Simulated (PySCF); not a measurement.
Species: C4H4F2O.
Numbering: `[CH3:1][O:2][C:3]1=[C:4]([F:5])[C@@H:6]1[F:7]` (hydrogens: H8, H9, H10 on C1; H11 on C6)

The same species was optimised twice, with GFN2-xTB and with PBE0-D3(BJ)/def2-SVP (PySCF), and the same property calculations (PySCF, gas phase) were run on both structures.

| coordinate | GFN2-xTB | PBE0-D3(BJ)/def2-SVP | change |
| --- | --- | --- | --- |
| C4–C6 (Å) | 1.474 | 1.455 | -0.019 |
| C4–F5 (Å) | 1.323 | 1.308 | -0.015 |
| C3–C6 (Å) | 1.501 | 1.486 | -0.015 |
| C6–F7 (Å) | 1.389 | 1.382 | -0.007 |
| C1–O2 (Å) | 1.423 | 1.418 | -0.005 |
| C3=C4 (Å) | 1.307 | 1.304 | -0.003 |
| O2–C3 (Å) | 1.317 | 1.315 | -0.002 |
| C4–C6–F7 (°) | 119.0 | 120.5 | +1.5 |
| C3–C6–F7 (°) | 118.0 | 118.9 | +0.9 |
| C1–O2–C3 (°) | 115.6 | 115.0 | -0.6 |
| C3–C6–C4 (°) | 52.1 | 52.6 | +0.5 |
| C4–C3–C6 (°) | 62.9 | 62.5 | -0.4 |
| O2–C3–C4 (°) | 151.8 | 152.0 | +0.2 |
| C3–C4–F5 (°) | 149.7 | 149.9 | +0.2 |
| O2–C3–C6 (°) | 145.3 | 145.4 | +0.1 |
| C1–O2–C3–C4 (°) | -179 | -179 | 0 |

Rotational constants: A = 3777, B = 1956, C = 1362 MHz (GFN2-xTB) against A = 3814, B = 1979, C = 1375 MHz (PBE0-D3(BJ)/def2-SVP). Point groups within 0.08 Å: C1 and C1.

On the GFN2-xTB structure: C1s of C1 (eV) 293.07 [delta-SCF UKS SCAN, pcX-2 on the ionised atom, pcseg-1 elsewhere, spin-free X2C]; O1s of O2 (eV) 539.96 [delta-SCF UKS SCAN, pcX-2 on the ionised atom, pcseg-1 elsewhere, spin-free X2C]; C1s of C3 (eV) 292.95 [delta-SCF UKS SCAN, pcX-2 on the ionised atom, pcseg-1 elsewhere, spin-free X2C]; C1s of C4 (eV) 293.11 [delta-SCF UKS SCAN, pcX-2 on the ionised atom, pcseg-1 elsewhere, spin-free X2C]; F1s of F5 (eV) 693.53 [delta-SCF UKS SCAN, pcX-2 on the ionised atom, pcseg-1 elsewhere, spin-free X2C]; C1s of C6 (eV) 293.70 [delta-SCF UKS SCAN, pcX-2 on the ionised atom, pcseg-1 elsewhere, spin-free X2C]; F1s of F7 (eV) 691.96 [delta-SCF UKS SCAN, pcX-2 on the ionised atom, pcseg-1 elsewhere, spin-free X2C].

Q: What do these properties become on the PBE0-D3(BJ)/def2-SVP structure?

A: 
```
      property                                                                            level  on GFN2-xTB  on PBE0-D3(BJ)/def2-SVP  change
C1s of C1 (eV)  delta-SCF UKS SCAN, pcX-2 on the ionised atom, pcseg-1 elsewhere, spin-free X2C       293.07                   293.09   +0.02
O1s of O2 (eV)  delta-SCF UKS SCAN, pcX-2 on the ionised atom, pcseg-1 elsewhere, spin-free X2C       539.96                   539.98   +0.02
C1s of C3 (eV)  delta-SCF UKS SCAN, pcX-2 on the ionised atom, pcseg-1 elsewhere, spin-free X2C       292.95                   292.90   -0.05
C1s of C4 (eV)  delta-SCF UKS SCAN, pcX-2 on the ionised atom, pcseg-1 elsewhere, spin-free X2C       293.11                   293.13   +0.02
F1s of F5 (eV)  delta-SCF UKS SCAN, pcX-2 on the ionised atom, pcseg-1 elsewhere, spin-free X2C       693.53                   693.67   +0.14
C1s of C6 (eV)  delta-SCF UKS SCAN, pcX-2 on the ionised atom, pcseg-1 elsewhere, spin-free X2C       293.70                   293.69   -0.01
F1s of F7 (eV)  delta-SCF UKS SCAN, pcX-2 on the ionised atom, pcseg-1 elsewhere, spin-free X2C       691.96                   691.99   +0.03
```

The heavy atoms differ by 0.016 Å rms after alignment. Among bonds between heavy atoms C4–C6 changes most (-0.019 Å). Changes are differences of the printed values. Neither structure is proved a minimum here.

Conformer computed: `[CH3:1][O:2][C:3]1=[C:4]([F:5])[C@@H:6]1[F:7]`: C1–O2–C3–C4 -179°.

Cost: 3 timed runs behind this (inputs of 11 atoms) needed 42 to 74 s of wall time each, on one thread of Arm Neoverse V1 (where recorded). For example: PBE0-D3(BJ)/def2-SVP geometry optimisation, 43 s. Some hosts were shared with other jobs.
